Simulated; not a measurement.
Results of a calculation; reference values are marked as such.
Species: Sb II. Configuration: [Kr] 4d7 5s2 5p5 (not the ground configuration). Level of theory: scalar-relativistic Kohn-Sham, SCAN, spin-polarised, spherical densities, finite nucleus; open shells are filled with parallel spins first (spin-orbit coupling, left out, can overturn this in heavy ions); meta-GGA in the generalised Kohn-Sham scheme; Fermi nuclear charge, rms radius 4.6802 fm (a radial shooting solver on a logarithmic mesh with Libxc functionals).

Radial electron density D(r) = 4 pi r^2 rho(r):

| r (bohr) | D(r) (e/bohr) | spin D(r) |
|---|---|---|
| 0.003549 | 13.66 | 0.000151 |
| 0.004695 | 20.43 | 0.000239 |
| 0.006262 | 29.72 | 0.000387 |
| 0.008286 | 40.68 | 0.000638 |
| 0.01105 | 52.51 | 0.00113 |
| 0.01462 | 61.88 | 0.00214 |
| 0.0195 | 66.02 | 0.00443 |
| 0.0258 | 63.44 | 0.00933 |
| 0.03442 | 58.09 | 0.0202 |
| 0.04554 | 59.02 | 0.0428 |
| 0.06074 | 71.21 | 0.0940 |
| 0.08036 | 83.84 | 0.209 |
| 0.1072 | 79.44 | 0.459 |
| 0.1418 | 62.77 | 0.858 |
| 0.1891 | 60.57 | 1.19 |
| 0.2503 | 70.22 | 0.921 |
| 0.3338 | 56.53 | 0.112 |
| 0.4417 | 28.92 | 0.308 |
| 0.5891 | 21.86 | 2.37 |
| 0.7794 | 23.28 | 3.94 |
| 1.04 | 14.25 | 3.07 |
| 1.375 | 6.902 | 1.62 |
| 1.835 | 4.989 | 0.898 |
| 2.427 | 3.257 | 0.483 |
| 3.237 | 1.155 | 0.146 |
| 4.284 | 0.2058 | 0.0187 |
| 5.713 | 0.01442 | 0.000453 |
| 7.559 | 0.0003839 | -0.0000203 |

D(r) has 4 maxima, at r = 0.0200, 0.0878, 0.256, 0.719 bohr, and minima at 0.0388, 0.168, 0.553 bohr, inside which lie 1.98, 11.13, 29.03 electrons.

Cost: the calculation behind this took 0.22 s of wall time on one thread (processor not recorded).
